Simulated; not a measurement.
Problem. Species: Pu36+. Configuration: [Kr] 4d10 4f12. Method: scalar-relativistic Kohn-Sham, PBE, spin-polarised, spherical densities, point nucleus; open shells are filled with parallel spins first (spin-orbit coupling, left out, can overturn this in heavy ions); computed with a radial shooting solver on a logarithmic mesh with Libxc functionals. Some entries of the table are withheld. Estimate them.

| orbital | occ. | eigenvalue (eV) | <1/r> (bohr^-1) | <r^2> (bohr^2) |
|---|---|---|---|---|
| 1s down | 1 | -123648.8 | 128.1 | 0.0002455 |
| 1s up | 1 | -123648.8 | 128.1 | 0.0002455 |
| 2s up | 1 | -24296.68 | 30.18 | 0.003657 |
| 2s down | 1 | -24296.58 | 30.18 | 0.003657 |
| 2p up | 3 | -20226.63 | 24.84 | 0.003313 |
| 2p down | 3 | -20226.53 | 24.84 | 0.003313 |
| 3s up | 1 | -7059.378 | 11.12 | 0.02335 |
| 3s down | 1 | -7056.722 | 11.12 | 0.02334 |
| 3p up | 3 | -5934.578 | 9.625 | 0.02525 |
| 3p down | 3 | -5931.733 | 9.628 | 0.02523 |
| 3d up | 5 | -5000.410 | 8.909 | 0.02102 |
| 3d down | 5 | -4998.203 | 8.912 | 0.02100 |
| 4s up | 1 | -2649.977 | 4.944 | 0.1041 |
| 4s down | 1 | -2646.063 | 4.941 | 0.1042 |
| 4p up | 3 | -2274.068 | 4.351 | 0.1203 |
| 4p down | 3 | -2270.446 | 4.348 | 0.1204 |
| 4d up | 5 | -1913.561 | 3.971 | 0.1271 |
| 4d down | 5 | -1909.981 | 3.967 | 0.1273 |
| 4f up | 7 | -1544.347 | 3.674 | 0.1162 |
| 4f down | 5 | -1540.226 | 3.671 | 0.1165 |
| 5s up | 0 | -1334.525 | 2.542 | 0.3603 |
| 5s down | 0 | -1332.756 | 2.539 | 0.3609 |
| 5p up | 0 | -1189.054 | (1) | 0.4183 |
| 5p down | 0 | -1187.532 | (2) | 0.4190 |
| 5d up | 0 | -1039.083 | (3) | (4) |
| 5d down | 0 | -1037.680 | (5) | (6) |

Solution. 
(1) 5p up <1/r> (bohr^-1): 2.294
(2) 5p down <1/r> (bohr^-1): 2.291
(3) 5d up <1/r> (bohr^-1): 2.106
(4) 5d up <r^2> (bohr^2): 0.4713
(5) 5d down <1/r> (bohr^-1): 2.103
(6) 5d down <r^2> (bohr^2): 0.4722

Run time: the run behind this needed 0.27 s on one thread (processor not recorded).
